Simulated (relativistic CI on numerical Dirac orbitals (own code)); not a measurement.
**Inner-shell lines of Ru²³⁺**

These numbers are calculated, not measured: Dirac-Coulomb-Breit CI, KLI orbitals optimised for each configuration, QED by a radiative potential, unscaled Slater integrals (own radial code, finite nucleus).

Configurations in the expansion (outside the closed core 2s2 2p6 3s2 3p6): 1s2 3d3, 1s 3d3 4p. Levels of other configurations are missing.

The table holds the strongest lines. The upper levels have an inner-shell vacancy. Auger decay, open to those above the ionisation limit, is not computed, and radiative decays to configurations outside the model are missing too. Absolute energies can be off by a few tenths of a per cent, so close lines can change order. LS names give the leading component, which can be well under half, for lower levels too. Brackets number the levels in order of energy.

| E (eV) | Upper | Lower | A (s⁻¹) | gA (s⁻¹) |
| --- | --- | --- | --- | --- |
| 22437.9 | 1s 3d3 4p 6G°_9/2 [28] | 1s2 3d3 4F_7/2 [3] | 4.88e+13 | 4.88e+14 |
| 22437.9 | 1s 3d3 4p 4G°_11/2 [32] | 1s2 3d3 4F_9/2 [4] | 4.81e+13 | 5.77e+14 |
| 22438.6 | 1s 3d3 4p 4H°_13/2 [86] | 1s2 3d3 2H_11/2 [12] | 4.08e+13 | 5.72e+14 |
| 22439.0 | 1s 3d3 4p 6D°_9/2 [36] | 1s2 3d3 4F_9/2 [4] | 5.21e+13 | 5.21e+14 |
| 22439.9 | 1s 3d3 4p 4G°_11/2 [98] | 1s2 3d3 2H_11/2 [12] | 4.55e+13 | 5.46e+14 |
| 22447.6 | 1s 3d3 4p 4G°_11/2 [80] | 1s2 3d3 4F_9/2 [4] | 6.41e+13 | 7.70e+14 |
| 22448.6 | 1s 3d3 4p 2G°_7/2 [121] | 1s2 3d3 2G_7/2 [7] | 7.80e+13 | 6.24e+14 |
| 22448.7 | 1s 3d3 4p 4H°_11/2 [89] | 1s2 3d3 4F_9/2 [4] | 4.31e+13 | 5.17e+14 |
| 22448.8 | 1s 3d3 4p 2H°_11/2 [161] | 1s2 3d3 2H_11/2 [12] | 7.65e+13 | 9.17e+14 |
| 22448.9 | 1s 3d3 4p 2F°_7/2 [173] | 1s2 3d3 2D_5/2 [13] | 6.41e+13 | 5.12e+14 |
| 22449.0 | 1s 3d3 4p 4D°_7/2 [141] | 1s2 3d3 4P_5/2 [9] | 7.86e+13 | 6.28e+14 |
| 22449.0 | 1s 3d3 4p 4G°_5/2 [49] | 1s2 3d3 4F_3/2 [1] | 1.26e+14 | 7.54e+14 |
| 22449.1 | 1s 3d3 4p 4G°_9/2 [76] | 1s2 3d3 4F_7/2 [3] | 1.04e+14 | 1.04e+15 |
| 22449.5 | 1s 3d3 4p 2G°_9/2 [132] | 1s2 3d3 2H_9/2 [8] | 8.55e+13 | 8.55e+14 |
| 22449.7 | 1s 3d3 4p 2H°_9/2 [94] | 1s2 3d3 4F_9/2 [4] | 4.97e+13 | 4.97e+14 |
| 22449.8 | 1s 3d3 4p 2I°_11/2 [137] | 1s2 3d3 2H_9/2 [8] | 1.52e+14 | 1.82e+15 |
| 22449.9 | 1s 3d3 4p 4D°_7/2 [97] | 1s2 3d3 4F_9/2 [4] | 1.03e+14 | 8.21e+14 |
| 22450.0 | 1s 3d3 4p 2I°_13/2 [168] | 1s2 3d3 2H_11/2 [12] | 1.25e+14 | 1.75e+15 |
| 22450.0 | 1s 3d3 4p 2G°_7/2 [83] | 1s2 3d3 4F_7/2 [3] | 6.78e+13 | 5.43e+14 |
| 22450.0 | 1s 3d3 4p 4G°_5/2 [69] | 1s2 3d3 4F_5/2 [2] | 9.23e+13 | 5.54e+14 |
| 22450.2 | 1s 3d3 4p 4D°_7/2 [179] | 1s2 3d3 2D_5/2 [13] | 7.10e+13 | 5.68e+14 |
| 22450.2 | 1s 3d3 4p 2G°_9/2 [180] | 1s2 3d3 2G_9/2 [14] | 1.24e+14 | 1.24e+15 |
| 22450.4 | 1s 3d3 4p 2H°_9/2 [139] | 1s2 3d3 2G_7/2 [7] | 9.49e+13 | 9.49e+14 |
| 22450.5 | 1s 3d3 4p 2I°_11/2 [183] | 1s2 3d3 2G_9/2 [14] | 1.39e+14 | 1.66e+15 |
| 22450.6 | 1s 3d3 4p 2F°_7/2 [225] | 1s2 3d3 2D_5/2 [18] | 6.80e+13 | 5.44e+14 |
| 22450.6 | 1s 3d3 4p 2G°_9/2 [204] | 1s2 3d3 2F_7/2 [16] | 1.45e+14 | 1.45e+15 |
| 22450.6 | 1s 3d3 4p 2G°_7/2 [185] | 1s2 3d3 2G_9/2 [14] | 8.94e+13 | 7.15e+14 |
| 22450.7 | 1s 3d3 4p 2D°_5/2 [197] | 1s2 3d3 2P_3/2 [15] | 1.07e+14 | 6.40e+14 |
| 22450.8 | 1s 3d3 4p 2G°_9/2 [101] | 1s2 3d3 4F_9/2 [4] | 6.84e+13 | 6.84e+14 |
| 22450.9 | 1s 3d3 4p 2F°_7/2 [207] | 1s2 3d3 2F_7/2 [16] | 7.20e+13 | 5.76e+14 |
| 22451.1 | 1s 3d3 4p 2D°_5/2 [187] | 1s2 3d3 2D_5/2 [13] | 8.51e+13 | 5.10e+14 |
| 22451.3 | 1s 3d3 4p 2G°_7/2 [208] | 1s2 3d3 2F_5/2 [17] | 1.01e+14 | 8.08e+14 |
| 22451.3 | 1s 3d3 4p 2F°_7/2 [228] | 1s2 3d3 2D_5/2 [18] | 9.13e+13 | 7.30e+14 |
| 22451.5 | 1s 3d3 4p 2G°_9/2 [175] | 1s2 3d3 2H_11/2 [12] | 8.33e+13 | 8.33e+14 |
| 22452.5 | 1s 3d3 4p 2F°_5/2 [230] | 1s2 3d3 2D_3/2 [19] | 1.03e+14 | 6.20e+14 |

Timing: the calculation behind this took 0.23 s on one thread (processor not recorded).
